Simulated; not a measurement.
Values are calculated unless marked as measured or tabulated.
How relativity changes the ionisation of neutral californium ([Rn] 5f10 7s2) to Cf+ ([Rn] 5f10 7s1). Spin-unpolarised spherical Kohn-Sham, PBE, point nucleus unless stated (finite: rms radius 5.8435 fm), a radial shooting solver on a logarithmic mesh with Libxc functionals. A level marked "c x" has the speed of light scaled by that factor and shares open shells by 2j + 1; other Dirac levels either fill j = l - 1/2 first or share by 2j + 1.

level                               E(Cf) (hartree)  E(Cf+) (hartree)  IE (eV)   HOMO  <r> HOMO (bohr)
non-rel.                                -29822.0438       -29821.8421    5.489     7s            4.686
scalar-rel.                             -32945.7468       -32945.5045    6.593     7s            3.939
scalar-rel., finite nucleus             -32912.9520       -32912.7102    6.580     7s            3.946
Dirac, 2j+1 shares                      -33109.1706       -33108.9275    6.616  5f7/2            1.236
Dirac, low j first                      -33109.2719       -33109.0291    6.606  5f7/2            1.242
Dirac, 2j+1 shares, finite nucleus      -33075.5504       -33075.3078    6.602  5f7/2            1.235
Dirac, c x 1.25                         -31674.8185       -31674.5967    6.037  7s1/2            4.267
Dirac, c x 2                            -30469.7081       -30469.5000    5.661  7s1/2            4.542
Dirac, c x 100                          -29822.2875       -29822.0857    5.489  7s1/2            4.686

NIST Atomic Spectra Database: 6.282 eV (measured). The relativistic part of the total energy of Cf is -3254 hartree (Dirac, 2j+1 shares, finite nucleus), 11 % of the non-relativistic value. Spin polarisation and multiplet splitting of open shells are left out at every level.

Beside tabulated values, note that relativity, absent from the non-relativistic runs, is large for the heavy elements, and spin-unpolarised runs miss the spin-polarisation part of the exchange energy of open shells, and scalar-relativistic runs lack spin-orbit coupling.

Cost: 18 timed runs behind this took 0.18 to 0.3 s of wall time each (median 0.28 s), on one thread (processor not recorded).
